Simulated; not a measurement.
Task: Isoelectronic series with 8 electrons, all held in the configuration [He] 2s2 2p4, which need not be the ground one along the series. All-electron calculation, scalar-relativistic Kohn-Sham, PBEsol, spin-polarised, spherical densities, finite nucleus; open shells are filled with parallel spins first (spin-orbit coupling, left out, can overturn this in heavy ions); Fermi nuclear charge, rms radius of each element as measured or else 0.836 A^(1/3) + 0.57 fm. Program: a radial shooting solver on a logarithmic mesh with Libxc functionals. Total energies (hartree) and mean radii <r> (bohr):

| ion | E (hartree) | 2p down | 2p up | 2s down |
|---|---|---|---|---|
| O | -74.80534 | 1.336 | 1.230 | 1.162 |
| S8+ | -365.85915 | 0.4078 | 0.4031 | 0.4539 |
| Cr16+ | -884.98992 | 0.2450 | 0.2434 | 0.2806 |
| Ge24+ | -1637.27601 | 0.1748 | 0.1741 | 0.2020 |
| Zr32+ | -2630.45929 | 0.1355 | 0.1351 | 0.1569 |
| Cd40+ | -3875.23132 | 0.1103 | 0.1100 | 0.1274 |
| Ba48+ | -5385.8475 | 0.09265 | 0.09244 | 0.1065 |
| Gd56+ | -7180.9813 | 0.07959 | 0.07943 | 0.09077 |
| Hf64+ | -9285.1714 | 0.06949 | 0.06937 | 0.07842 |
| Ra80+ | -14560.9980 | 0.05483 | 0.05476 | 0.05995 |
| Cm88+ | -17835.7877 | 0.04931 | 0.04924 | 0.05270 |
| Rf96+ | -21638.5003 | 0.04460 | 0.04455 | 0.04631 |

Estimate the row of Hg72+.

Result: E (hartree) -11730.8327; 2p down 0.06144; 2p up 0.06134; 2s down 0.06837.

Timing: 13 timed runs behind this took 0.07 to 2.5 s of wall time each (median 0.08 s), on one thread of Arm Neoverse V2. The hosts were shared with other jobs.
